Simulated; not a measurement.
A set of 12 reactions (group exchange), with CCSD(T)/CBS values in kJ/mol:

```
                                                                                  reaction     ΔE
                                    `C=[CH][GeH2][Cl]` + SiH₄ → `C=[CH][GeH2][SiH3]` + HCl   60.7
                                                `NPNCF` + `[AlH3]` → `N[PH][AlH2]` + `NCF`  -15.9
                        `OB(O)S[SiH3]` + `[F][SnH2][F]` → `[F][SnH]([F])[SiH3]` + `OB(O)S`   16.3
                                             `NPNCF` + `[F][ZnH]` → `N[PH][Zn][F]` + `NCF`  -11.9
                                              `NPNCF` + `C[SiH2]F` → `C[SiH](F)PN` + `NCF`    3.4
                                         `CC(C)CCC(C)(C)C` + `CC` → `CCCCC(C)(C)C` + `CCC`    4.4
                                      `CC[N](C)[GaH2]` + `CCN` → `C[CH](N)[GaH2]` + `CCNC`   86.1
                            `C=[CH][GeH2][Cl]` + `[SiH3]Cl` → `Cl[SiH2][GeH2][Cl]` + `C=C`  -15.7
                                 `CC(C)CCC(C)(C)C` + `CC=O` → `CC(=O)CC(C)C` + `CC(C)(C)C`  -35.5
`CC(C)CCC(C)(C)C` + `F[C@H]1[SiH2][C@@H]1Cl` → `C[C@]1(Cl)[SiH2][C@@H]1F` + `CC(C)CCC(C)C`   -5.1
          `C[CH](C)[Al]([OH])[OH]` + `[SiH3]CC=S` → `C[SiH2]CC=S` + `C[CH2][Al]([OH])[OH]`  -55.5
                               `CC[N](C)[GaH2]` + `[F][GeH3]` → `[F][GeH2][GaH2]` + `CCNC`   27.0
```

Calculated with an electronic-structure code (gas phase, PBE0-D4/def2-TZVP geometries, no zero-point term in ΔE). CCSD(T)/CBS adds triple-zeta CCSD(T) − MP2 to the extrapolated MP2 energy (def2 sets, frozen cores). This one scheme is used for every species. DFT in def2-TZVPP. def2 core potentials past Kr. For Ga, Ge, Sn outer-core shells are correlated without core-valence functions, which leaves a few kJ/mol of doubt a bond. Scalar relativity is left out up to krypton. Each species was taken in one conformer, which may not be the lowest. Close contacts that the SMILES don't draw, and that count in the energies: Ga···N 2.54 Å in `C[CH](N)[GaH2]`.

(1) Give the mean, mean absolute and largest difference (level minus CCSD(T)/CBS, kJ/mol) for: r2SCAN-D4, PBE0-D4, ωB97X-V, ωB97M-V, PBE, r2SCAN, MP2/def2-TZVPP, CCSD/def2-TZVPP, HF/def2-QZVPP, MP2/def2-QZVPP, SCS-MP2/def2-QZVPP, HF/CBS(def2), MP2/CBS(def2), CCSD/CBS(def2). (Best estimate.)

The largest T1 diagnostic in the set is 0.018, for `[F][ZnH]` (customary mark 0.02).

CCSD(T)/CBS is a level of theory with its own doubt, and the functionals carry their triple-zeta basis error, so these figures describe this set and don't rank the functionals.

Results:

(1) Computed: 
```json
{"level": "r2SCAN-D4", "mean": "-3.5", "mean absolute": "4.1", "largest": "-7.2"}
{"level": "PBE0-D4", "mean": "-5.3", "mean absolute": "5.3", "largest": "-15.1"}
{"level": "ωB97X-V", "mean": "0.8", "mean absolute": "3.1", "largest": "8.9"}
{"level": "ωB97M-V", "mean": "0.9", "mean absolute": "4.0", "largest": "-10.2"}
{"level": "PBE", "mean": "-9.3", "mean absolute": "9.3", "largest": "-19.3"}
{"level": "r2SCAN", "mean": "-4.3", "mean absolute": "4.8", "largest": "-9.3"}
{"level": "MP2/def2-TZVPP", "mean": "5.2", "mean absolute": "5.2", "largest": "10.6"}
{"level": "CCSD/def2-TZVPP", "mean": "1.8", "mean absolute": "2.7", "largest": "9.0"}
{"level": "HF/def2-QZVPP", "mean": "1.2", "mean absolute": "9.2", "largest": "26.8"}
{"level": "MP2/def2-QZVPP", "mean": "3.9", "mean absolute": "4.0", "largest": "8.2"}
{"level": "SCS-MP2/def2-QZVPP", "mean": "4.3", "mean absolute": "4.5", "largest": "10.0"}
{"level": "HF/CBS(def2)", "mean": "1.3", "mean absolute": "9.2", "largest": "26.8"}
{"level": "MP2/CBS(def2)", "mean": "2.8", "mean absolute": "3.0", "largest": "7.3"}
{"level": "CCSD/CBS(def2)", "mean": "-0.7", "mean absolute": "1.2", "largest": "-5.2"}
```

Wall times of runs on species here (2 to 29 atoms): PBE0-D4/def2-TZVPP single point (39 runs), 0.2 to 15 s each on 2 to 6 threads, plus one NVIDIA H100 GPU for 6 of the runs; wB97X-V/def2-TZVPP single point (39 runs), 0.6 to 14 s each on 2 to 6 threads, plus one NVIDIA H100 GPU for 6 of the runs; wB97M-V/def2-TZVPP single point (39 runs), 0.8 to 19 s each on 2 to 6 threads, plus one NVIDIA H100 GPU for 6 of the runs; CCSD(T)/def2-QZVPP single point (7 runs), 0.95 s to 4.8 min each on 2 threads, plus one NVIDIA H100 GPU for 2 of the runs; MP2/def2-QZVPP single point (29 runs), 4.3 to 47 s each on 2 to 6 threads, plus one NVIDIA H100 GPU for 7 of the runs; PBE0-D4/def2-TZVP vibrational analysis (31 runs), 1.5 s to 3.4 min each on 2 to 4 threads, plus one NVIDIA H100 GPU for one of the runs. They ran on various AMD EPYC, Arm Neoverse and Intel Xeon processors (where recorded). Some hosts and some GPUs were shared with other jobs. The program was a development build.
